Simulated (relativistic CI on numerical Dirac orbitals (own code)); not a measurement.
Sensitivity of the levels of Po⁵⁵⁺ to α

These numbers are calculated, not measured: Dirac-Coulomb-Breit CI, KLI orbitals optimised for each configuration, derivatives by finite differences, unscaled Slater integrals, QED left out (own radial code, finite nucleus).

Configurations in the expansion (outside the closed core [Ar] 3d10): 4s, 4p, 4d, 4f, 5s, 5p, 5d, 5f. Levels of other configurations are missing.

With x = (α/α₀)² − 1 an excitation energy changes as ω = ω₀ + qx; K = 2q/ω₀ is the relative enhancement. Terms are leading LS components, so labels can repeat.

Lowest level 4s 2S_1/2.

```
     Level  ω₀ (cm⁻¹)   q (cm⁻¹)
4p 2P°_1/2    1014841     229000
4p 2P°_3/2    2613001  2.299e+06
 4d 2D_3/2    4102462  2.387e+06
 4d 2D_5/2    4437972  2.736e+06
4f 2F°_5/2    6011762  2.723e+06
4f 2F°_7/2    6105865  2.814e+06
 5s 2S_1/2   11320258  1.451e+06
5p 2P°_1/2   11816357  1.549e+06
5p 2P°_3/2   12573945   2.52e+06
 5d 2D_3/2   13289774   2.56e+06
 5d 2D_5/2   13453600   2.73e+06
5f 2F°_5/2   14156114  2.723e+06
5f 2F°_7/2   14209505  2.775e+06
```

At this charge energies of transitions that change n are usually good to better than 1 %, and those within a shell (Δn = 0) to a few per cent.

Task: Which transition from the lowest level has the largest |K|?

Result: 4p 2P°_3/2 at 2613001 cm⁻¹, K = 1.76.
